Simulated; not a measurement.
All-electron atom: Es2+ in [Kr] 4d10 4f14 5s2 5p(up 3, down 2) 5d10 5f11 6s2 6p6 7s1 (not the ground configuration). Calculated with a radial shooting solver on a logarithmic mesh with Libxc functionals: scalar-relativistic Kohn-Sham, r2SCAN, spin-polarised, spherical densities, finite nucleus; open shells are filled with parallel spins first (spin-orbit coupling, left out, can overturn this in heavy ions); meta-GGA in the generalised Kohn-Sham scheme; Fermi nuclear charge, rms radius 5.85 fm (estimated from 0.836 A^(1/3) + 0.57 fm).

Normalised radial functions P(r) = r R(r), r in bohr:

r,6p up,6p down,7s up
0.0005056,0.0010,0.0010,0.0213
0.0005933,0.0013,0.0013,0.0236
0.0006907,0.0017,0.0017,0.0259
0.0008106,0.0022,0.0022,0.0285
0.0009512,0.0028,0.0028,0.0313
0.001107,0.0036,0.0035,0.0341
0.001299,0.0046,0.0045,0.0372
0.001525,0.0059,0.0058,0.0403
0.001775,0.0075,0.0073,0.0433
0.002083,0.0095,0.0094,0.0464
0.002445,0.0122,0.0120,0.0492
0.002869,0.0156,0.0154,0.0517
0.00334,0.0196,0.0193,0.0535
0.00392,0.0249,0.0246,0.0546
0.0046,0.0315,0.0311,0.0546
0.005355,0.0392,0.0386,0.0532
0.006284,0.0490,0.0483,0.0500
0.007374,0.0609,0.0600,0.0445
0.008585,0.0741,0.0731,0.0369
0.01007,0.0901,0.0889,0.0262
0.01182,0.1080,0.1065,0.0125
0.01376,0.1262,0.1245,-0.0030
0.01615,0.1455,0.1435,-0.0214
0.01895,0.1630,0.1608,-0.0405
0.02206,0.1756,0.1732,-0.0578
0.02589,0.1812,0.1786,-0.0723
0.03039,0.1746,0.1722,-0.0800
0.03537,0.1532,0.1510,-0.0779
0.04151,0.1113,0.1098,-0.0631
0.04871,0.0488,0.0481,-0.0347
0.05671,-0.0268,-0.0264,0.0032
0.06655,-0.1142,-0.1126,0.0485
0.0781,-0.1932,-0.1905,0.0889
0.09165,-0.2418,-0.2384,0.1113
0.1067,-0.2391,-0.2357,0.1045
0.1252,-0.1707,-0.1683,0.0624
0.1469,-0.0385,-0.0379,-0.0091
0.1711,0.1202,0.1185,-0.0853
0.2007,0.2714,0.2676,-0.1438
0.2356,0.3440,0.3392,-0.1493
0.2742,0.2963,0.2922,-0.0921
0.3218,0.1178,0.1163,0.0198
0.3777,-0.1416,-0.1395,0.1412
0.4396,-0.3749,-0.3694,0.2125
0.5159,-0.5022,-0.4948,0.1975
0.6055,-0.4378,-0.4315,0.0834
0.7048,-0.1977,-0.1962,-0.0815
0.8271,0.1715,0.1659,-0.2464
0.9707,0.5470,0.5367,-0.3328
1.13,0.8138,0.8034,-0.3045
1.326,0.9431,0.9375,-0.1602
1.556,0.9142,0.9160,0.0632
1.812,0.7778,0.7853,0.2951
2.126,0.5787,0.5875,0.5049
2.495,0.3794,0.3852,0.6374
2.928,0.2182,0.2199,0.6710
3.408,0.1145,0.1124,0.6120
4,0.0517,0.0472,0.4795
4.694,0.0192,0.0157,0.3216
5.464,0.0060,0.0041,0.1878
6.412,0.0013,0.0007,0.0885
7.525,0.0002,0.0001,0.0338
8.76,0.0000,0.0000,0.0109
10.28,0.0000,0.0000,0.0025

6p up: eigenvalue -45.241 eV, 4 radial nodes at r = 0.0539, 0.153, 0.347, 0.771 bohr, <r> = 1.57 bohr, 90 % of the charge inside 2.26 bohr. 6p down: eigenvalue -43.875 eV, 4 radial nodes at r = 0.0539, 0.153, 0.347, 0.771 bohr, <r> = 1.58 bohr, 90 % of the charge inside 2.27 bohr. 7s up: eigenvalue -17.912 eV, 6 radial nodes at r = 0.0134, 0.0560, 0.144, 0.314, 0.656, 1.49 bohr, <r> = 3.14 bohr, 90 % of the charge inside 4.46 bohr.

The calculation behind this needed 0.31 s (wall time) on one thread (processor not recorded).
